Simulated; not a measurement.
Results of a calculation; reference values are marked as such.
The curium anion Cm- inside a hard spherical wall (all orbitals vanish at R), configuration held at [Rn] 5f7 6d2 7s2 and not refilled when levels cross. Code: a radial shooting solver on a logarithmic mesh with Libxc functionals. Model: scalar-relativistic Kohn-Sham, PBEsol, spin-polarised, spherical densities, finite nucleus; open shells are filled with parallel spins first (spin-orbit coupling, left out, can overturn this in heavy ions); Fermi nuclear charge, rms radius 5.8153 fm. Eigenvalues in eV for spin up, with the zero of energy where the potential of the charges vanishes at infinity; a dash marks a level that is unbound or too diffuse for the functional's potential to be trusted. A positive occupied level is held by the wall or, in an anion where self-interaction has pushed it up, behind a barrier. The pressure on the wall is -dE/dV.

| R (bohr) | E (hartree) | kinetic (hartree) | e(6p) | e(5f) | e(7s) | e(7p, empty) | e(6d) | e(7d, empty) | pressure (GPa) |
|---|---|---|---|---|---|---|---|---|---|
| 20 | -31192.1271 | 37319.692 | -22.120 | -3.252 | -0.745 | 1.692 | 1.802 | 2.399 | 0.00254 |
| 15 | -31192.1243 | 37319.686 | -21.683 | -2.812 | -0.436 | 2.123 | 2.158 | 3.659 | 0.00915 |
| 6 | -31191.8991 | 37320.560 | -16.470 | 2.503 | 4.173 | 9.652 | 6.970 | 20.020 | 11.5 |
| 5 | -31191.6038 | 37321.641 | -13.678 | 5.505 | 8.178 | 16.036 | 10.154 | 30.899 | 44.0 |
| 4 | -31190.6958 | 37325.122 | -8.443 | 11.432 | 18.384 | 31.459 | 16.997 | 54.059 | 238 |
| 2.5 | -31179.5092 | 37367.381 | 25.844 | 46.706 | 104.63 | 142.11 | 65.287 | 193.08 | 8660 |

Run times: 6 timed runs behind this took 0.5 to 0.72 s of wall time each (median 0.62 s), on one thread of Intel Xeon Platinum 8259CL. The hosts were shared with other jobs.
